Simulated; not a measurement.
Q: These are the eigenvalues of the occupied orbitals of an atom or ion with whole-number occupations (eV). Method: scalar-relativistic Kohn-Sham, PBE, spin-polarised, spherical densities, finite nucleus; Fermi nuclear charge, rms radius of each element as measured or else 0.836 A^(1/3) + 0.57 fm; computed with a radial shooting solver on a logarithmic mesh with Libxc functionals.

1s: -104120.1
2s: -19137.31
2p: -16133.93
3s: -4747.386
3p: -3903.133
3d: -3117.903
4s: -1164.671
4p: -888.2800
4d: -592.3675
4f: -272.5500
5s: -242.1704
5p: -159.6477
5d: -69.2236
6s: -34.9211
6p: -16.5896
7s: -3.2795

Which element is it, and in what charge state? The configuration may be excited. Open shells, if any, are filled with parallel spins first.

A: Z = 88, radium, charge 0: Ra in [Rn] 7s2. The list shows which subshells hold electrons but not how many an open one holds; the 1s level, -3826.3 hartree, gives Z - s = 87.5 by -(Z - s)^2/2, which with screening and relativity narrows Z to a few neighbours, and the depths of the outer levels then fix element, charge and occupations together.

The calculation behind this took 0.43 s of wall time on one thread of Arm Neoverse N1. The host was shared, so the time is rough.
